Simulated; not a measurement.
Reactions of `CCOBCl`.

Gas-phase electronic energies from the program, PBE0-D4/def2-TZVP geometries. CCSD(T)/CBS is the MP2 limit (def2-TZVPP, def2-QZVPP) plus CCSD(T) − MP2 in def2-TZVPP, frozen cores. This one scheme is used for every species, atoms too. DFT in def2-TZVPP. B3LYP here is the variant with VWN-RPA as its local correlation; programs differ in this. No spin–orbit coupling; open shells (•) take unrestricted orbitals. Spin–orbit coupling would lower the free atoms: a little for B, C, Cl, O. Bonds to Se are less sure, by a few kJ/mol each and by 10 to 20 or more in all where they break to atoms, as the def2 sets lack core-valence functions. Scalar relativity is left out up to krypton. Each species was taken in one conformer, which may not be the lowest.

```json
{"reaction": "`CCOBCl` + CH₄ → `CBOCC` + HCl", "r2SCAN-D4 (kcal/mol)": "22.9", "B2PLYP (kcal/mol)": "22.7", "PBE-D4 (kcal/mol)": "22.0", "B3LYP-D4 (kcal/mol)": "22.3", "CCSD(T)/CBS(def2) (kcal/mol)": "21.7"}
{"reaction": "`CCOBCl` + H₂ → `BOCC` + HCl", "r2SCAN-D4 (kcal/mol)": "19.8", "B2PLYP (kcal/mol)": "17.4", "PBE-D4 (kcal/mol)": "19.0", "B3LYP-D4 (kcal/mol)": "17.8", "CCSD(T)/CBS(def2) (kcal/mol)": "17.7"}
{"reaction": "`CCOBCl` + `[SiH3][SeH]` → `CC[Se][SiH3]` + `OBCl`", "r2SCAN-D4 (kcal/mol)": "-8.2", "B2PLYP (kcal/mol)": "-7.9", "PBE-D4 (kcal/mol)": "-9.0", "B3LYP-D4 (kcal/mol)": "-7.8", "CCSD(T)/CBS(def2) (kcal/mol)": "-9.3"}
{"reaction": "`CCOBCl` + `BS` → `SBBCl` + ethanol", "r2SCAN-D4 (kcal/mol)": "38.7", "B2PLYP (kcal/mol)": "39.9", "PBE-D4 (kcal/mol)": "36.4", "B3LYP-D4 (kcal/mol)": "39.1", "CCSD(T)/CBS(def2) (kcal/mol)": "38.5"}
{"reaction": "`CCOBCl` + `OCF` → `OC(F)BCl` + ethanol", "r2SCAN-D4 (kcal/mol)": "39.8", "B2PLYP (kcal/mol)": "40.3", "PBE-D4 (kcal/mol)": "38.1", "B3LYP-D4 (kcal/mol)": "39.9", "CCSD(T)/CBS(def2) (kcal/mol)": "39.4"}
{"reaction": "`CCOBCl` → `BCl` + acetaldehyde", "r2SCAN-D4 (kcal/mol)": "56.5", "B2PLYP (kcal/mol)": "52.8", "PBE-D4 (kcal/mol)": "54.6", "B3LYP-D4 (kcal/mol)": "53.6", "CCSD(T)/CBS(def2) (kcal/mol)": "55.7"}
{"reaction": "`CCOBCl` + `[NH2][Al]([OH])[F]` → `C[NH][Al]([OH])[F]` + `COBCl`", "r2SCAN-D4 (kcal/mol)": "12.9", "B2PLYP (kcal/mol)": "12.3", "PBE-D4 (kcal/mol)": "11.9", "B3LYP-D4 (kcal/mol)": "11.7", "CCSD(T)/CBS(def2) (kcal/mol)": "13.3"}
{"reaction": "`CCOBCl` + CH₃SH → `CSBCl` + ethanol", "r2SCAN-D4 (kcal/mol)": "13.2", "B2PLYP (kcal/mol)": "14.9", "PBE-D4 (kcal/mol)": "11.5", "B3LYP-D4 (kcal/mol)": "14.7", "CCSD(T)/CBS(def2) (kcal/mol)": "13.9"}
{"reaction": "`CCOBCl` → B• + 2 C• + Cl• + 6 H• + O•", "r2SCAN-D4 (kcal/mol)": "1037.9", "B2PLYP (kcal/mol)": "1023.4", "PBE-D4 (kcal/mol)": "1053.6", "B3LYP-D4 (kcal/mol)": "1031.9", "CCSD(T)/CBS(def2) (kcal/mol)": "1030.2"}
{"reaction": "`CCOBCl` + `C[SiH3]` → `C[SiH2]BCl` + ethanol", "r2SCAN-D4 (kcal/mol)": "40.8", "B2PLYP (kcal/mol)": "42.3", "PBE-D4 (kcal/mol)": "38.1", "B3LYP-D4 (kcal/mol)": "41.3", "CCSD(T)/CBS(def2) (kcal/mol)": "40.1"}
```

Largest T1 diagnostic: 0.015, for `BS`.

Wall times of runs on species here (2 to 14 atoms): PBE-D4/def2-TZVPP single point (23 runs), 0.1 to 4.2 s each; r2SCAN-D4/def2-TZVPP single point (23 runs), 0.2 to 8 s each; B3LYP-D4/def2-TZVPP single point (23 runs), 0.1 to 8 s each; PBE0-D4/def2-TZVP relaxation (23 runs), 0.15 to 88 s each; MP2/def2-QZVPP single point (14 runs), 4.3 to 52 s each; PBE0-D4/def2-TZVP vibrational analysis (22 runs), 0.15 s to 5 min each. They ran on 2 to 4 threads of various AMD EPYC, Arm Neoverse and Intel Xeon processors (where recorded). Some hosts were shared, and the program was a development build.
